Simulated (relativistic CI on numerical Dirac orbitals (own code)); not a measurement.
What each ingredient does to the levels of Lv XCI

Base calculation: Dirac-Coulomb-Breit CI, orbitals from a KLI potential per configuration, model QED (radiative potential, 1s self-energy scaled to tabulated hydrogen-like ionisation energies up to Z = 110 and extrapolated), unscaled Slater integrals.

Configurations in the expansion (outside the closed core [Ne]): 3s2.3p6.3d8, 3s2.3p5.3d9, 3s2.3p4.3d10, 3s.3p6.3d9, 3p6.3d10, 3s2.3p6.3d7.4s, 3s.3p5.3d10, 3s2.3p6.3d7.4p, 3s2.3p6.3d7.4d, 3s2.3p4.3d9.4s, 3s2.3p5.3d8.4s, 3s2.3p6.3d6.4s2, 3s2.3p6.3d7.4f, 3s2.3p4.3d9.4p, 3s2.3p6.3d6.4s.4p, 3s2.3p5.3d8.4p, 3s2.3p4.3d9.4d, 3s2.3p6.3d6.4s.4d, 3s2.3p6.3d7.5s, 3s2.3p6.3d6.4p2, 3s2.3p5.3d7.4s2, 3s2.3p5.3d8.4d, 3s.3p5.3d9.4s, 3s2.3p6.3d7.5p, 3s2.3p5.3d8.4f, 3s2.3p6.3d6.4p.4d, 3s2.3p5.3d7.4s.4p, 3s2.3p6.3d7.5d, 3s.3p6.3d8.4s, 3s.3p5.3d9.4p, 3s2.3p6.3d7.5f, 3s2.3p6.3d7.5g, 3s2.3p5.3d7.4p2, 3s2.3p4.3d8.4s2, 3s2.3p6.3d7.6s, 3s.3p6.3d7.4s2. Levels of other configurations are missing.

Variants: (1) valence Slater integrals scaled by 0.9; (2) configuration mixing switched off. Shifts of the energy above 3s2.3p6.3d8 3F_4, in eV, for the lowest level and the first level of each name with at least 55 % of one term (blank where a level changes its place among those of its configuration and J or its character, or is not in the variant):

```csv
Level,Base,Δ(1),Δ(2)
3s2.3p6.3d8 3F_4,0.00,0.00,0.00
3s2.3p6.3d8 1S_0,57.79,-4.85,+1.74
3s2.3p6.3d8 3F_3,562.40,+0.54,-0.38
3s2.3p6.3d8 1G_4,585.48,-2.13,-0.26
3s2.3p6.3d8 3P_1,592.09,-1.97,-0.02
3s2.3p6.3d8 3F_2,1137.69,-0.16,-0.47
3s2.3p6.3d8 3P_0,1183.68,-4.26,+0.57
3s2.3p5.3d9 3F°_4,1235.29,+3.14,-0.58
3s2.3p5.3d9 3D°_3,1282.45,-1.34,+0.30
3s2.3p5.3d9 1P°_1,1303.57,-3.14,+0.89
3s2.3p5.3d9 3P°_0,1840.58,-1.25,-0.07
3s2.3p4.3d10 3P_2,2528.68,-0.53,-0.42
3s2.3p4.3d10 1S_0,2566.90,-4.19,-1.98
3s2.3p6.3d7.4s 5F_4,4860.47,+1.79,-0.67
3s2.3p6.3d7.4s 3H_6,4881.57,-1.16,-0.96
3s2.3p6.3d7.4s 1H_5,4886.48,-1.52,-0.64
3s2.3p6.3d7.4s 3P_0,4890.71,-0.91,+0.51
3s2.3p6.3d7.4s 3F_2,4909.57,-2.93,+0.31
3s2.3p6.3d7.4s 3D_1,4943.94,-5.89,+1.55
```

At this charge energies of transitions that change n are usually good to better than 1 %, and those within a shell (Δn = 0) to a few per cent.

Ionisation energy from the two ground configurations alone: base 13838.8 eV.

LS names give the leading component of a level, which can be under half, so a name can repeat, a term be missing and a line seem to break the LS rules.

Cost: 3 timed runs behind this needed 9.6 to 10 s of wall time each, on one thread (processor not recorded).
